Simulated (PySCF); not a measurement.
A PySCF script (with the pyscf-properties extension) for the NMR shieldings of `C[N](C)[GeH]1[CH2][SiH2][CH2]1`, C$_{4}$H$_{13}$GeNSi, on a GFN2-xTB geometry:

```python
import basis_set_exchange as bse
import numpy as np
from pyscf import gto, dft
from pyscf.prop import nmr

atoms = """
C     1.363826    0.548105    1.348351
N     1.195611   -0.639219    0.544279
C     2.454395   -1.116007    0.020498
Ge   -0.341874   -0.811514   -0.454129
C    -0.906152    0.702231   -1.672342
Si   -2.356678    1.124710   -0.496455
C    -1.991379   -0.403824    0.602529
H     0.395924    0.868126    1.729937
H     1.808214    1.379356    0.783994
H     2.018488    0.330391    2.197591
H     2.969453   -0.363132   -0.590399
H     2.276864   -1.998948   -0.591677
H     3.115529   -1.390923    0.847782
H    -0.189348   -2.200250   -1.072743
H    -0.174401    1.495496   -1.800432
H    -1.217017    0.383637   -2.662701
H    -2.155273    2.388705    0.218858
H    -3.671110    1.087388   -1.142643
H    -1.847763   -0.197824    1.659192
H    -2.752456   -1.175823    0.527473
"""
names = dict.fromkeys(["C", "N", "Ge", "Si", "H"], "pcSseg-1")
basis = {el: gto.basis.parse(bse.get_basis(n, elements=[el], fmt="nwchem")) for el, n in names.items()}
mol = gto.M(atom=atoms, basis=basis, charge=0, verbose=0)
mf = dft.RKS(mol, xc="PBE0")
mf.grids.level = 2
mf.grids.alignment = dft.numint.BLKSIZE   # the property module wants whole blocks of grid points
mf.conv_tol = 1e-9
mf.kernel()

calc = nmr.RKS(mf)   # GIAO
C = mf.mo_coeff
Co = C[:, mf.mo_occ > 0]
resp = mf.gen_response(singlet=True, hermi=2)
def vind(x):   # induced exchange potential for any number of trial vectors
    d = np.einsum("pi,xij,qj->xpq", C, 2 * x.reshape(-1, C.shape[1], Co.shape[1]), Co, optimize=True)
    return np.einsum("xpq,pi,qj->xij", resp(d - d.transpose(0, 2, 1)), C, Co, optimize=True).ravel()
mo1, _ = nmr.rhf.solve_mo1(calc, with_cphf=vind)
sigma = calc.kernel(mo1)
for i, s in enumerate(sigma):   # ppm
    w = np.linalg.eigvalsh((s + s.T) / 2)
    print("%2d %-2s iso %8.1f  s11 %8.1f  s22 %8.1f  s33 %8.1f" % (i, mol.atom_pure_symbol(i), w.mean(), *w))
```

**Question.** What does it print?

**Answer.** 
```
 0 C  iso    145.2  s11    120.8  s22    130.3  s33    184.4
 1 N  iso    229.3  s11    204.5  s22    224.4  s33    259.0
 2 C  iso    142.3  s11    118.9  s22    122.3  s33    185.6
 3 Ge iso   1289.9  s11   1180.3  s22   1276.0  s33   1413.3
 4 C  iso    177.9  s11    140.6  s22    190.5  s33    202.7
 5 Si iso    387.9  s11    353.2  s22    382.9  s33    427.5
 6 C  iso    177.6  s11    137.7  s22    192.3  s33    202.8
 7 H  iso     28.6  s11     22.8  s22     29.1  s33     33.9
 8 H  iso     29.2  s11     24.5  s22     27.4  s33     35.6
 9 H  iso     29.1  s11     24.6  s22     26.1  s33     36.5
10 H  iso     29.1  s11     24.2  s22     27.1  s33     36.1
11 H  iso     28.8  s11     23.5  s22     27.2  s33     35.6
12 H  iso     29.0  s11     24.3  s22     26.1  s33     36.6
13 H  iso     26.2  s11     19.3  s22     22.0  s33     37.2
14 H  iso     30.6  s11     25.8  s22     28.4  s33     37.6
15 H  iso     30.7  s11     26.1  s22     27.7  s33     38.3
16 H  iso     26.9  s11     24.1  s22     24.4  s33     32.2
17 H  iso     26.9  s11     23.4  s22     24.5  s33     32.9
18 H  iso     30.6  s11     25.9  s22     28.1  s33     37.8
19 H  iso     30.4  s11     25.9  s22     27.4  s33     38.0
```

These numbers come from an equivalent density-fitted implementation of the same equations, which agrees with the script to about 0.01 ppm for H and up to a few tenths of a ppm for heavy atoms, so last digits may differ.

Relativistic effects, spin–orbit coupling among them, are left out; they matter for Ge and for the light atoms bonded to it.

Size and cost of the density-fitted run: 215 basis functions, 82 s wall time on 1 thread of an Arm Neoverse N1, shared host; peak memory 1.1 GiB.
